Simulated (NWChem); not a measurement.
```json
[
 {"": "A", "SMILES": "C[C@H](F)C=O", "formula": "C3H5FO", "geometry optimised at": "PBE0/def2-SVP"},
 {"": "B", "SMILES": "C[Si](N)(F)Cl", "formula": "CH5ClFNSi", "geometry optimised at": "B3LYP/6-31G* (spherical d)"},
 {"": "C", "SMILES": "[Te](S)I", "formula": "HTeSI", "geometry optimised at": "PBE0/def2-SVP"},
 {"": "D", "SMILES": "[NH2][GeH2][Cl]", "formula": "GeNH4Cl", "geometry optimised at": "PBE0/def2-SVP"}
]
```

Problem. Rank by static isotropic polarisability, lowest first, as NWChem gives it at Hartree-Fock/def2-SVPD; def2 core potentials past Kr. Flexible species stand in one conformer each, which need not be the lowest.

Solution. A (38.3 bohr³), D (49.8 bohr³), B (53.1 bohr³), C (101.1 bohr³)
